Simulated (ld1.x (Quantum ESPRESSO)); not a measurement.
Scattering properties, ultrasoft potential for zinc

ld1.x (Quantum ESPRESSO) 7.5 input, shortened:

```
&input
   title='Zn', zed=30., rel=1, dft='PBESOL', iswitch=3,
   config='[Ar] 3d10 4s0 4p0'
 /
 &inputp
   pseudotype=3, tm=.true., lloc=-1, rcloc=0.74,
   nlcc=.true., rcore=0.90
 /
6
3S  1  0   2.00   0.00  1.02  1.08  0.0
4S  2  0   0.00   0.00  1.02  1.08  0.0
3P  2  1   6.00   0.00  1.14  1.14  0.0
4P  3  1   0.00   0.00  1.14  1.14  0.0
3D  3  2  10.00   0.00  0.86  0.96  0.0
3D  3  2   0.00  -1.85  0.86  0.96  0.0
 &test
   configts(1)='3s2 3p6 3d10 4s0 4p0'
 /
```

The phase is arctan(r·u′/u) with u = r·R(r), unwrapped; energies in Ry, scanned from -13 to 5 Ry. A pole is an energy at which the radial function vanishes at the test radius. The pseudo phase is shifted by a multiple of π to meet the all-electron one at the reference energy, and phase errors are pseudo minus all-electron; the curves can meet again beyond the range given. Levels narrower than the energy grid can be missing from the lists of poles.

```json
{"channel": "s", "radius (bohr)": "1.24", "reference energy (Ry)": "-1.68", "poles, all-electron": "-9.97", "poles, pseudo": "-10.09, -3.51", "unbroken range about the reference energy with phases within 0.05 rad": "not even at the reference energy", "phase error 1 Ry above the reference energy (rad)": "+0.293"}
{"channel": "p", "radius (bohr)": "1.24", "reference energy (Ry)": "-1.13", "poles, all-electron": "-6.35", "poles, pseudo": "-7.34, -3.89", "unbroken range about the reference energy with phases within 0.05 rad": "not even at the reference energy", "phase error 1 Ry above the reference energy (rad)": "+0.235"}
{"channel": "d", "radius (bohr)": "1.24", "reference energy (Ry)": "-2.27", "poles, all-electron": "-0.47", "poles, pseudo": "-0.48", "unbroken range about the reference energy with phases within 0.05 rad": "the whole range", "phase error 1 Ry above the reference energy (rad)": "-0.000"}
```

A Bessel basis up to 400 Ry misses an occupied level by 3.84 Ry, so cutoffs and ghosts were not judged. Its overlap operator is not positive definite in a basis up to 400 Ry (lowest eigenvalue s -0.03), so the file is unfit for use: the generalised eigenproblem breaks down once the basis is large enough, and its test numbers describe a broken file.

Phases in the p channel:

| E (Ry) | all-electron | pseudo |
| --- | --- | --- |
| -13.00 | 1.258 | 4.334 |
| -12.52 | 1.241 | 4.304 |
| -12.04 | 1.220 | 4.266 |
| -11.56 | 1.194 | 4.216 |
| -11.08 | 1.160 | 4.147 |
| -10.60 | 1.113 | 4.048 |
| -10.12 | 1.043 | 3.896 |
| -9.64 | 0.927 | 3.647 |
| -9.16 | 0.703 | 3.240 |
| -8.68 | 0.194 | 2.718 |
| -8.20 | -0.641 | 2.282 |
| -7.72 | -1.158 | 1.980 |
| -7.24 | -1.387 | 0.582 |
| -6.76 | -1.506 | -1.259 |
| -6.28 | -1.579 | -1.372 |
| -5.80 | -1.630 | -1.438 |
| -5.32 | -1.668 | -1.484 |
| -4.84 | -1.698 | -1.519 |
| -4.36 | -1.724 | -1.548 |
| -3.88 | -1.747 | -1.571 |
| -3.40 | -1.769 | -1.591 |
| -2.92 | -1.789 | -1.608 |
| -2.44 | -1.809 | -1.624 |
| -1.96 | -1.829 | -1.638 |
| -1.48 | -1.850 | -1.650 |
| -1.00 | -1.872 | -1.662 |
| -0.52 | -1.895 | -1.673 |
| -0.04 | -1.921 | -1.683 |
| 0.44 | -1.949 | -1.693 |
| 0.92 | -1.981 | -1.703 |
| 1.40 | -2.017 | -1.712 |
| 1.88 | -2.059 | -1.722 |
| 2.36 | -2.109 | -1.731 |
| 2.84 | -2.168 | -1.740 |
| 3.32 | -2.241 | -1.750 |
| 3.80 | -2.332 | -1.759 |
| 4.28 | -2.445 | -1.769 |
| 4.76 | -2.588 | -1.779 |

Run time: the run behind this needed 2.7 s of wall time on one thread (processor not recorded).
